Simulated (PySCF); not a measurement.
A survey of ¹⁹F NMR shifts

- PBE0/pcSseg-1 with gauge-including orbitals
- GFN2-xTB structure
- code: PySCF
- one conformer, rapidly exchanging positions averaged, non-relativistic Hamiltonian, gas phase

Shieldings were converted by a linear fit to measured shifts: ¹⁹F (scatter 6.0 ppm rms, 7.0 ppm with the 5 outliers that the fit left out vs CFCl3, solution or neat liquid, with a term for F on sp3 carbon). Occasional misses reach two or three times the rms, and more in compound classes unlike the fitted ones.

Question: Give the ¹⁹F shifts of `O=[P@H]1C=C1F`.

Answer: 
| compound | environment | δ (ppm) |
| --- | --- | --- |
| O=[P@H]1C=C1F | vinylic fluorine | -66.0 |

Question: Order these by ¹⁹F shift, lowest first.
A. CC[C@@H]1CC[SiH2]C[C@H]1F
B. FC(F)Cl
C. CC[C@@](C)([SiH3])[C@@H]1C[C@H]1F

Answer: C (-207.1 ppm, fluorine on an sp3 carbon), A (-181.1 ppm, fluorine on an sp3 carbon), B (-66.4 ppm, fluorine of a CF2 group).

Time and hardware: 4 timed runs behind this (PBE0/pcSseg-1 NMR shielding; inputs of 5 to 24 atoms) needed 3.3 s to 1.7 min of wall time each, on one thread of Arm Neoverse N1 (where recorded). Some hosts were shared, so the times are rough.
